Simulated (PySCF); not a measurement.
Calculation: PySCF with PBE-D3(BJ)/def2-TZVP // PBE0-D3(BJ)/def2-TZVP.

```python
import json, numpy as np
from pyscf import gto, dft
from fastk import lowrank_exchange
atoms = """
Si     1.538374    -0.220904     0.294706
N     -0.029490     0.411649     0.640335
Si    -1.526795     0.083304    -0.152160
H      2.544200     0.872769     0.209443
H      2.013622    -1.175342     1.335178
H      1.452464    -0.929716    -1.005701
H     -0.088957     1.008137     1.454297
H     -2.237283     1.347316    -0.487659
H     -1.214789    -0.665015    -1.394547
H     -2.451337    -0.732196     0.684246
"""
def scf(charge, spin, dm0=None):
    mol = gto.M(atom=atoms, basis='def2-tzvp', ecp={}, charge=charge, spin=spin, verbose=4, max_memory=2520)
    mf = dft.KS(mol, xc='pbe').density_fit(auxbasis="def2-universal-jkfit")
    mf.disp = 'd3bj'
    mf.grids.level = 3
    mf.conv_tol = 1e-8
    mf.max_cycle = 60
    mf.kernel(dm0)
    if not mf.converged:
        mf = mf.newton().run(mf.mo_coeff, mf.mo_occ).undo_soscf()
    return mf
mf = scf(0, 0)
lowrank_exchange(mf)  # same exchange matrices as the stock routine, built faster for response steps
e, occ = np.ravel(mf.mo_energy), np.ravel(mf.mo_occ)
ev = 27.211386245988
occupied, empty = np.sort(e[occ > 0]) * ev, np.sort(e[occ == 0]) * ev
print("highest occupied levels (eV):", np.round(occupied[-6:], 3))
print("lowest empty levels (eV):", np.round(empty[:6], 3))
res = dict(converged=bool(mf.converged), energy=mf.e_tot, dispersion=float(mf.get_dispersion()) if mf.do_disp() else 0.0, nlc=bool(mf.do_nlc()), nao=mf.mol.nao, cycles=mf.cycles,
           occupied=occupied[-8:].tolist(), empty=empty[:8].tolist(), dipole=mf.dip_moment().tolist(), s2=float(mf.spin_square()[0]),
           mulliken=mf.mulliken_pop(verbose=3)[1].tolist(), meta_lowdin=mf.mulliken_meta(verbose=3)[1].tolist())
mf.grids = dft.gen_grid.Grids(mf.mol).set(level=1).build()  # coarser grid for the response steps
res["stable_to_uks"] = bool(mf.stability(internal=False, external=True, return_status=True)[3])
json.dump(res, open("result.json", "w"))
```

Output (fastk is a local helper that only speeds up exchange builds; the second block of atomic charges is the meta-Löwdin one):

```
nuclear repulsion = 156.933070567796
number of shells = 65
number of NR pGTOs = 228
number of NR cGTOs = 147
basis = def2-tzvp
ecp = {}

******** <class 'pyscf.df.df_jk.DFRKS'> ********
method = DFRKS
initial guess = minao
damping factor = 0
level_shift factor = 0
DIIS = <class 'pyscf.scf.diis.CDIIS'>
diis_start_cycle = 1
diis_space = 8
diis_damp = 0
SCF conv_tol = 1e-08
SCF conv_tol_grad = None
SCF max_cycles = 60
direct_scf = False
XC library pyscf.dft.libxc version 7.1.2
    S. Lehtola, C. Steigemann, M. J. T. Oliveira, and M. A. L. Marques,  SoftwareX 7, 1–5 (2018)
XC functionals = pbe
    J. P. Perdew, K. Burke, and M. Ernzerhof,  Phys. Rev. Lett. 77, 3865 (1996)
    J. P. Perdew, K. Burke, and M. Ernzerhof,  Phys. Rev. Lett. 78, 1396 (1997)
    J. P. Perdew, K. Burke, and M. Ernzerhof,  Phys. Rev. Lett. 77, 3865 (1996)
    J. P. Perdew, K. Burke, and M. Ernzerhof,  Phys. Rev. Lett. 78, 1396 (1997)
radial grids:
    Treutler-Ahlrichs [JCP 102, 346 (1995); DOI:10.1063/1.469408] (M4) radial grids

becke partition: Becke, JCP 88, 2547 (1988); DOI:10.1063/1.454033
grids dens level: 3
symmetrized grids: False
small_rho_cutoff = 0
Initial guess from minao.
tot grids = 120920
Calc dispersion correction with DFTD3.
Parameters: xc=pbe, version=d3bj, atm=False
init E= -637.521202612249
  HOMO = -0.303116468898647  LUMO = -0.0652800637367932  gap/eV = 6.47186
cycle= 1 E= -637.577350282799  delta_E= -0.0561  |g|= 0.553  |ddm|= 2.22
  HOMO = -0.12278988678413  LUMO = -0.0079068668334159  gap/eV = 3.12613
cycle= 2 E= -637.369205360069  delta_E= 0.208  |g|= 1.09  |ddm|=  1.1
  HOMO = -0.234016551424556  LUMO = -0.0343999254771781  gap/eV = 5.43185
cycle= 3 E= -637.636498009165  delta_E= -0.267  |g|= 0.116  |ddm|= 0.863
  HOMO = -0.226085327282387  LUMO = -0.0324890691142024  gap/eV = 5.26802
cycle= 4 E= -637.640179349393  delta_E= -0.00368  |g|= 0.0167  |ddm|= 0.106
  HOMO = -0.227915999407927  LUMO = -0.0334958918663091  gap/eV = 5.29044
cycle= 5 E= -637.640258396418  delta_E= -7.9e-05  |g|= 0.00471  |ddm|= 0.0189
  HOMO = -0.227415975570359  LUMO = -0.0331869181012827  gap/eV = 5.28524
cycle= 6 E= -637.640266692643  delta_E= -8.3e-06  |g|= 0.000855  |ddm|= 0.00497
  HOMO = -0.227338306592468  LUMO = -0.0331258660130018  gap/eV = 5.28479
cycle= 7 E= -637.640266972648  delta_E= -2.8e-07  |g|= 0.000193  |ddm|= 0.00106
  HOMO = -0.227364778857712  LUMO = -0.0331452512145063  gap/eV = 5.28498
cycle= 8 E= -637.640266983899  delta_E= -1.13e-08  |g|= 5.88e-05  |ddm|= 0.000274
  HOMO = -0.227364050344484  LUMO = -0.0331436947419093  gap/eV = 5.28501
cycle= 9 E= -637.640266984926  delta_E= -1.03e-09  |g|= 5.01e-06  |ddm|= 6.13e-05
  HOMO = -0.22736319755759  LUMO = -0.0331434148526206  gap/eV = 5.28499
Extra cycle  E= -637.640266984923  delta_E= 3.41e-12  |g|= 6.42e-06  |ddm|= 8.97e-06
converged SCF energy = -637.640266984923
highest occupied levels (eV): [-9.407 -8.97  -8.412 -8.226 -8.035 -6.187]
lowest empty levels (eV): [-0.902  0.435  0.621  0.751  0.757  1.064]
Calc dispersion correction with DFTD3.
Parameters: xc=pbe, version=d3bj, atm=False
Dipole moment(X, Y, Z, Debye): -0.05377,  0.57114,  0.75770
 ** Mulliken atomic charges  **
charge of    0Si =      0.21044
charge of    1N =     -0.43176
charge of    2Si =      0.21043
charge of    3H =     -0.03641
charge of    4H =     -0.03938
charge of    5H =     -0.02354
charge of    6H =      0.20954
charge of    7H =     -0.03641
charge of    8H =     -0.02353
charge of    9H =     -0.03939
 ** Mulliken atomic charges  **
charge of    0Si =      0.56255
charge of    1N =     -0.77434
charge of    2Si =      0.56254
charge of    3H =     -0.10175
charge of    4H =     -0.10925
charge of    5H =     -0.08584
charge of    6H =      0.24292
charge of    7H =     -0.10175
charge of    8H =     -0.08584
charge of    9H =     -0.10925
tot grids = 35248
rhf_real2complex: lowest eigs of H = [0.41920187 0.42044542 0.42211266]
<class 'pyscf.df.df_jk.DFRKS'> wavefunction is stable in the real -> complex stability analysis
rhf_external: lowest eigs of H = [0.22539826 0.23599133 0.24231478]
<class 'pyscf.df.df_jk.DFRKS'> wavefunction is stable in the RHF/RKS -> UHF/UKS stability analysis
```

Cost: about 50 core-seconds (a rough figure).
